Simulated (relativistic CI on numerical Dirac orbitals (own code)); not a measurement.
# Ts¹⁰⁸⁺: computed level list

Calculated at this level of theory: Dirac-Coulomb-Breit CI, orbitals from a KLI potential per configuration, QED by a radiative potential, unscaled Slater integrals (own radial code, finite nucleus).

Configurations in the expansion (outside the closed core 1s2): 2s2.2p5, 2s.2p6, 2s2.2p4.3s, 2s2.2p4.3p, 2s2.2p4.3d, 2p6.3s, 2s.2p5.3s, 2s2.2p4.4s, 2p6.3p, 2s2.2p3.3s2, 2s2.2p4.4p, 2p6.3d, 2s2.2p4.4d, 2s.2p5.3p, 2s2.2p4.4f, 2s2.2p3.3s.3p, 2s.2p5.3d, 2s2.2p4.5s, 2s2.2p3.3s.3d, 2s2.2p4.5p, 2s2.2p3.3p2, 2s2.2p4.5d, 2s2.2p4.5f, 2s2.2p4.5g, 2s2.2p3.3p.3d, 2s2.2p3.3d2, 2s.2p4.3s2, 2s.2p5.4s, 2s.2p4.3s.3p, 2s.2p5.4p, 2s.2p5.4d, 2s.2p5.4f, 2s.2p4.3s.3d, 2s.2p4.3p2, 2s.2p4.3p.3d, 2s.2p5.5s. Levels of other configurations are missing.

The lowest level is 2s2.2p5 2P°_3/2, with 100 % of that term; Hund's rules for 2s2.2p5 give 2P° with J = 3/2, in agreement.

```csv
No.,Configuration,Term,J,E (eV),%,Landé g,Lifetime (s),jj configuration (%)
1,2s2.2p5,2P°,3/2,0.0,100,1.240,,2p3/2^3 (100)
2,2s2.2p5,2P°,1/2,14257.3,100,0.506,4.53e-14,2p1/2 2p3/2^4 (100)
3,2s.2p6,2S,1/2,15104.2,100,1.846,3.01e-16,2s (100)
4,2s2.2p4.3s,4P,5/2,19679.0,67,1.380,2.20e-15,2p3/2^2 3s (100)
5,2s2.2p4.3s,2P,3/2,19703.1,56,1.101,3.69e-16,2p3/2^2 3s (100)
6,2s2.2p4.3s,2S,1/2,19817.1,66,1.940,7.37e-16,2p3/2^2 3s (100)
7,2s2.2p4.3p,2D°,5/2,19923.2,37,1.113,4.54e-14,2p3/2^2 3p1/2 (100)
8,2s2.2p4.3p,4P°,3/2,19928.1,30,1.369,7.35e-14,2p3/2^2 3p1/2 (100)
9,2s2.2p4.3p,2P°,1/2,20053.5,74,0.602,5.21e-14,2p3/2^2 3p1/2 (100)
10,2s2.2p4.3p,4D°,7/2,24016.8,67,1.263,3.76e-15,2p3/2^2 3p3/2 (100)
11,2s2.2p4.3p,2D°,5/2,24019.0,52,1.260,3.77e-15,2p3/2^2 3p3/2 (100)
12,2s2.2p4.3p,2P°,1/2,24021.7,52,1.187,3.78e-15,2p3/2^2 3p3/2 (100)
13,2s2.2p4.3p,2P°,3/2,24119.6,50,1.256,3.35e-15,2p3/2^2 3p3/2 (100)
14,2s2.2p4.3p,2P°,3/2,24174.3,72,1.288,3.73e-15,2p3/2^2 3p3/2 (100)
15,2s2.2p4.3d,2F,7/2,24269.8,39,1.035,5.10e-15,2p3/2^2 3d3/2 (100)
16,2s2.2p4.3d,2F,5/2,24277.1,30,1.069,7.40e-16,2p3/2^2 3d3/2 (100)
17,2s2.2p4.3d,4D,3/2,24281.6,31,1.132,2.27e-15,2p3/2^2 3d3/2 (100)
18,2s2.2p4.3d,4P,1/2,24287.4,54,1.696,3.12e-16,2p3/2^2 3d3/2 (100)
19,2s2.2p4.3d,2D,3/2,24407.5,70,0.770,1.41e-15,2p3/2^2 3d3/2 (100)
20,2s2.2p4.3d,4F,9/2,24989.7,67,1.197,2.98e-13,2p3/2^2 3d5/2 (100)
21,2s2.2p4.3d,2F,7/2,24992.0,50,1.194,1.15e-13,2p3/2^2 3d5/2 (100)
22,2s2.2p4.3d,2P,1/2,25019.6,66,1.085,2.04e-16,2p3/2^2 3d5/2 (100)
23,2s2.2p4.3d,2D,5/2,25058.1,54,1.182,8.07e-17,2p3/2^2 3d5/2 (100)
24,2s2.2p4.3d,2P,3/2,25059.7,47,1.174,7.53e-17,2p3/2^2 3d5/2 (100)
25,2s2.2p4.3d,2D,5/2,25143.8,70,1.163,1.76e-16,2p3/2^2 3d5/2 (100)
26,2s2.2p4.4s,4P,5/2,30831.8,67,1.386,9.93e-16,2p3/2^2 4s (100)
27,2s2.2p4.4s,2P,3/2,30839.5,56,1.094,5.65e-16,2p3/2^2 4s (100)
28,2s2.2p4.4p,2D°,5/2,30927.5,37,1.119,9.29e-16,2p3/2^2 4p1/2 (100)
29,2s2.2p4.4p,4P°,3/2,30929.6,30,1.362,9.25e-16,2p3/2^2 4p1/2 (100)
30,2s2.2p4.4s,2S,1/2,30964.8,66,1.969,7.63e-16,2p3/2^2 4s (100)
31,2s2.2p4.4p,2P°,1/2,31058.2,74,0.633,9.27e-16,2p3/2^2 4p1/2 (100)
32,2s2.2p4.4p,4D°,7/2,32594.4,67,1.270,4.47e-15,2p3/2^2 4p3/2 (100)
33,2s2.2p4.4p,2D°,5/2,32595.2,52,1.266,4.35e-15,2p3/2^2 4p3/2 (100)
34,2s2.2p4.4p,2P°,1/2,32596.3,52,1.168,4.22e-15,2p3/2^2 4p3/2 (100)
35,2s2.2p4.4p,2P°,3/2,32630.2,53,1.254,4.51e-15,2p3/2^2 4p3/2 (100)
36,2s2.2p4.4d,2F,7/2,32689.6,39,1.042,1.42e-15,2p3/2^2 4d3/2 (100)
37,2s2.2p4.4d,2F,5/2,32692.3,30,1.074,9.15e-16,2p3/2^2 4d3/2 (100)
38,2s2.2p4.4d,4D,3/2,32694.8,29,1.145,1.31e-15,2p3/2^2 4d3/2 (100)
39,2s2.2p4.4d,4P,1/2,32695.9,54,1.683,6.05e-16,2p3/2^2 4d3/2 (100)
40,2s2.2p4.4p,2P°,3/2,32731.9,69,1.311,4.43e-15,2p3/2^2 4p3/2 (100)
41,2s2.2p4.4d,2D,3/2,32822.3,72,0.779,1.13e-15,2p3/2^2 4d3/2 (100)
42,2s2.2p4.4d,4F,9/2,33000.8,67,1.206,1.02e-15,2p3/2^2 4d5/2 (100)
43,2s2.2p4.4d,2F,7/2,33001.7,50,1.204,1.02e-15,2p3/2^2 4d5/2 (100)
44,2s2.2p4.4d,2P,1/2,33011.8,66,1.118,3.81e-16,2p3/2^2 4d5/2 (100)
45,2s2.2p4.4d,2D,5/2,33026.3,54,1.194,1.83e-16,2p3/2^2 4d5/2 (100)
46,2s2.2p4.4d,2P,3/2,33026.8,47,1.188,1.80e-16,2p3/2^2 4d5/2 (100)
47,2s2.2p4.4f,2G°,9/2,33044.4,40,1.015,4.67e-16,2p3/2^2 4f5/2 (100)
48,2s2.2p4.4f,2G°,7/2,33046.7,35,1.004,4.63e-16,2p3/2^2 4f5/2 (100)
49,2s2.2p4.4f,2F°,5/2,33048.8,36,0.974,4.67e-16,2p3/2^2 4f5/2 (100)
50,2s2.2p4.4f,4D°,3/2,33050.3,43,0.888,4.65e-16,2p3/2^2 4f5/2 (100)
51,2s2.2p4.4f,4D°,1/2,33050.8,67,0.297,4.59e-16,2p3/2^2 4f5/2 (100)
52,2s2.2p4.4d,2D,5/2,33140.3,69,1.179,3.75e-16,2p3/2^2 4d5/2 (100)
53,2s2.2p4.4f,2F°,5/2,33177.0,73,0.845,4.67e-16,2p3/2^2 4f5/2 (98)
54,2s2.2p4.4f,4G°,11/2,33184.9,67,1.165,5.07e-16,2p3/2^2 4f7/2 (100)
55,2s2.2p4.4f,2G°,9/2,33186.2,49,1.158,5.08e-16,2p3/2^2 4f7/2 (100)
56,2s2.2p4.4f,2F°,7/2,33190.0,54,1.144,4.86e-16,2p3/2^2 4f7/2 (100)
57,2s2.2p4.4f,2D°,3/2,33190.9,55,1.031,4.93e-16,2p3/2^2 4f7/2 (100)
58,2s2.2p4.4f,2D°,5/2,33192.2,50,1.108,4.79e-16,2p3/2^2 4f7/2 (98)
59,2s2.2p4.4f,2F°,7/2,33318.0,69,1.123,4.98e-16,2p3/2^2 4f7/2 (100)
60,2s2.2p4.3s,4P,3/2,34003.2,88,1.605,4.97e-15,2p1/2 2p3/2^3 3s (100)
61,2s2.2p4.3s,2D,5/2,34008.6,67,1.232,2.57e-15,2p1/2 2p3/2^3 3s (100)
62,2s2.2p4.3s,2P,1/2,34021.8,67,1.251,4.43e-16,2p1/2 2p3/2^3 3s (100)
63,2s2.2p4.3s,2D,3/2,34027.8,65,0.868,4.91e-16,2p1/2 2p3/2^3 3s (100)
64,2s2.2p4.3p,4P°,1/2,34223.3,50,1.700,3.16e-14,2p1/2 2p3/2^3 3p1/2 (100)
65,2s2.2p4.3p,4D°,3/2,34223.8,51,1.059,3.29e-14,2p1/2 2p3/2^3 3p1/2 (100)
66,2s2.2p4.3p,2F°,5/2,34225.3,52,0.964,3.96e-14,2p1/2 2p3/2^3 3p1/2 (100)
67,2s2.2p4.3p,2P°,3/2,34370.5,44,1.237,1.27e-14,2p1/2 2p3/2^3 3p1/2 (98)
68,2s.2p5.3s,4P°,5/2,34697.7,100,1.500,6.10e-16,2s 2p3/2^3 3s (100)
69,2s.2p5.3s,2P°,3/2,34767.6,69,1.333,2.77e-16,2s 2p3/2^3 3s (99)
70,2s.2p5.3s,2P°,1/2,34896.8,89,0.809,1.74e-16,2s 2p3/2^3 3s (100)
```

Energies count from the lowest computed level; ° marks odd parity; lifetimes are radiative, by E1, M1, E2, M2 decay to levels of this space only. Filled j subshells are mostly left out of the jj labels.

The mean weight of the leading LS term, summed over parents, in these 70 levels is 58 %, and that of the leading jj configuration (from the same eigenvectors) 100 %, so jj coupling describes them better and the LS labels are nominal.

At this charge energies of transitions that change n are usually good to better than 1 %, and those within a shell (Δn = 0) to a few per cent.

LS names give the leading component of a level, which can be under half, so a name can repeat, a term be missing and a line seem to break the LS rules.

Timing: the calculation behind this took 2.8 s of wall time on one thread (processor not recorded).
